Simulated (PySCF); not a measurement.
C2H5O2 (SMILES CC(=O)[OH2+]), charge +1, singlet, at a generated, unrelaxed geometry: neutral acetic acid with a proton added to its hydroxyl oxygen.

Here is a job for PySCF.
```python
from pyscf import gto, scf, dft

mol = gto.M(
    atom='''
C    -0.07943100    0.61048000   -0.06917100
O     0.08695300    1.81600400   -0.06917100
O    -1.31588000    0.04088400   -0.06917100
H    -1.94707700    0.78950200   -0.06917100
C     0.99434500   -0.43682800   -0.06917100
H     1.96875800    0.04778500   -0.06917100
H     0.88923000   -1.07243300    0.81257600
H     0.88923000   -1.07243300   -0.95091800
H    -1.48613000   -0.72296300    0.55336600
''',
    basis='sto-3g',
    charge=1,
    verbose=4,
)

mf = dft.RKS(mol)
mf.xc = 'camb3lyp'
mf.kernel()
```

### Question
What does this run give for the nuclear repulsion energy, HOMO energy, Mulliken (on the basis functions themselves) charges in atom order, number of basis functions, total energy, HOMO-LUMO gap?

### Answer

```
Item                                                                                                                                            Result
------------------------------------------------------------------  ----------------------------------------------------------------------------------
nuclear repulsion energy                                                                                                                   129.9723 Eh
HOMO energy                                                                                                                                  -14.15 eV
Mulliken (on the basis functions themselves) charges in atom order  C1 0.31, O2 -0.08, O3 -0.19, H4 0.40, C5 -0.26, H6 0.16, H7 0.13, H8 0.14, H9 0.41
number of basis functions                                                                                                                           25
total energy                                                                                                                              -226.2295 Eh
HOMO-LUMO gap                                                                                                                                 10.69 eV
```
